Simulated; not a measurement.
O (SMILES [O+]), charge +1, quartet.

Here is a job for the program.
Input:
```yaml
crystal:
  periodic: [false, false, false]
  atoms:
    - {symbol: O, position_ang: [0.00000000, 0.00000000, 0.00000000]}
basis:
  gaussian:
    orbitals: cc-pVTZ
hamiltonian:
  xc: {name: wB97M-V}
total_charge: 1
magnetization: {spin_polarized: true, initial_magnetization: 3}
```

Task: What does this run give for the total energy, <S^2>, number of basis functions?

Result: 
```yaml
total_energy: -74.568021 Ha
"<S^2>": 3.753
number_of_basis_functions: 30
```
